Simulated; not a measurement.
`[CH3][Sn]([F])([F])[SH]` + H₂S → `[F][Sn]([F])([SH])[SH]` + CH₄ at 700 K and 1 bar (ligand exchange at the Sn–C bond).

Program: an electronic-structure code. Geometries: PBE0-D4/def2-TZVP. ΔE: electronic, gas phase. CBS: MP2 limit from def2 TZ/QZ plus the TZ coupled-cluster correction, frozen cores. This one scheme is used for every species. Elements past krypton have def2 core potentials. For Sn outer-core shells are correlated without core-valence functions, which leaves a few kJ/mol of doubt a bond. Each species was taken in one conformer, which may not be the lowest.

| species | CCSD(T)/CBS energy (Eh) | H − E (kJ/mol) | S (J/(mol·K)) |
| --- | --- | --- | --- |
| `[CH3][Sn]([F])([F])[SH]` | -851.95646 | 211.7 | 524.8 |
| H₂S | -398.97279 | 64.8 | 236.9 |
| `[F][Sn]([F])([SH])[SH]` | -1210.49079 | 136.1 | 507.0 |
| CH₄ | -40.46206 | 145.9 | 224.0 |

H − E and S are ideal-gas, rigid-rotor, harmonic terms from PBE0-D4/def2-TZVP, for one conformer and one mirror image of each species. 1 Eh = 2625.50 kJ/mol, R = 8.31446 J/(mol·K).

Task: By hand: ΔE, ΔH, ΔS and ΔG.

Result: ΔE = (-1210.49079) + (-40.46206) − (-851.95646) − (-398.97279) = -0.02360 Eh = -62.0 kJ/mol. Δ(H − E) = 136.1 + 145.9 − 211.7 − 64.8 = 5.5, so ΔH = -56.5 kJ/mol. ΔS = 507.0 + 224.0 − 524.8 − 236.9 = -30.7 J/(mol·K). ΔG = -56.5 − 700 × (-30.7)/1000 = -35.0 kJ/mol.

Task: By hand: the equilibrium constant, and the temperature at which ΔG would vanish if ΔH and ΔS stayed fixed.

Result: log₁₀ K = −ΔG/(RT ln 10) = 2.6. ΔG = 0 at ΔH/ΔS = 1840 K.

TΔS isn't small against ΔH here. A doubt of 5 kJ/mol in ΔE shifts log₁₀ K by 0.4 here. Other conformers and mirror images would add mixing entropy, several J/(mol·K) or more a flexible species. Modes under 60 cm⁻¹, often nearly free rotors, make the harmonic entropy too high. These are equilibria of isolated gas molecules and say nothing of rates. Largest T1 diagnostic: 0.014 (customary marks: 0.02 for closed shells, 0.045 for open ones).

Wall times of runs on species here (3 to 9 atoms): PBE0-D4/def2-TZVP relaxation (4 runs), 0.6 s to 3.1 min each; PBE0-D4/def2-TZVP vibrational analysis (4 runs), 1.7 s to 2.4 min each. They ran on 2 to 4 threads (processor not recorded). The program was a development build.
